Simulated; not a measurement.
The numbers below are computed, except where a source is named.
Species: Fm. Configuration: [Rn] 5f12 7s2.

Level of theory: scalar-relativistic Kohn-Sham, PBEsol, spin-unpolarised, spherical densities, point nucleus; hard spherical wall at 15 bohr (a radial shooting solver on a logarithmic mesh with Libxc functionals).

Energy parts (eV):
total: -944931.24
kinetic: 1161227.65
electron-nucleus: -2438783.07
Hartree: 347398.93
exchange-correlation: -14774.76

Orbitals (lengths in bohr, moments of r in powers of bohr):
| orbital | occ. | eigenvalue (eV) | <1/r> |
|---|---|---|---|
| 1s | 2 | -142949.0 | 145.0 |
| 2s | 2 | -27620.44 | 34.16 |
| 2p | 6 | -22140.68 | 26.91 |
| 3s | 2 | -7152.289 | 12.45 |
| 3p | 6 | -5662.093 | 10.45 |
| 3d | 10 | -4545.749 | 9.592 |
| 4s | 2 | -1906.021 | 5.454 |
| 4p | 6 | -1421.772 | 4.665 |
| 4d | 10 | -996.5759 | 4.207 |
| 4f | 14 | -566.4210 | 3.869 |
| 5s | 2 | -437.2799 | 2.525 |
| 5p | 6 | -282.0129 | 2.137 |
| 5d | 10 | -136.4339 | 1.794 |
| 5f | 12 | -4.9944 | 1.207 |
| 6s | 2 | -60.1579 | 1.063 |
| 6p | 6 | -24.9616 | 0.8031 |
| 6d | 0 | -0.5006 | 0.3399 |
| 6f | 0 | 2.1749 | 0.1125 |
| 7s | 2 | -4.0754 | 0.3256 |
| 7p | 0 | -0.7669 | 0.2023 |

The highest occupied level is 7s at -4.075 eV. The pressure on the wall is 0.0000866 GPa. The density falls to 0.001 e/bohr^3 at r = 5.00 bohr. Summed over all electrons, <r^2> = 87.28 bohr^2, which gives a Langevin (diamagnetic) susceptibility term of -69.1 x 10^-6 cm^3/mol.

Timing: the calculation behind this took 0.23 s of wall time on one thread (processor not recorded).
